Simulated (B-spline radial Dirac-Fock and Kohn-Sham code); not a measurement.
## Photoelectron lines of Ag⁵⁺ at 1990 eV

System: silver as Ag⁵⁺, [Kr] 4d6.

Level of theory: Dirac-Hartree-Slater photoionisation with all multipoles and Dirac-Fock thresholds; a B-spline atomic structure program. The asymmetry parameter β is from the dipole term alone. Kinetic energies are from the vacuum level. Open shells are spread statistically over j, without multiplet splitting.

| subshell | electrons | binding (eV) | kinetic (eV) | σ (kb) | β |
| --- | --- | --- | --- | --- | --- |
| M1 (3s) | 2 | 812.6 | 1177.4 | 25.8 | 1.99 |
| M2 (3p1/2) | 2 | 697.8 | 1292.2 | 33.1 | 1.61 |
| M3 (3p3/2) | 4 | 666.5 | 1323.5 | ? | ? |
| M4 (3d3/2) | 4 | 464.7 | 1525.3 | 41.9 | 1.23 |
| M5 (3d5/2) | 6 | 458.7 | 1531.3 | 60.3 | 1.20 |
| N1 (4s) | 2 | 188.9 | 1801.1 | 5.55 | 1.99 |
| N2 (4p1/2) | 2 | 149.5 | 1840.5 | 5.89 | 1.65 |
| N3 (4p3/2) | 4 | 144.0 | 1846.0 | 11.3 | 1.69 |
| N4 (4d3/2) | 2.4 | 85.26 | 1904.7 | 3.10 | 1.24 |
| N5 (4d5/2) | 3.6 | 84.48 | 1905.5 | 4.46 | 1.21 |

Q: What are σ and β for M3 (3p3/2)?

A: σ = 64.5 kb, the largest of all subshells and 25 % of the total, and β = 1.64.

Values without a named source are computed, but for edge energies of neutral atoms, which are taken from tables.
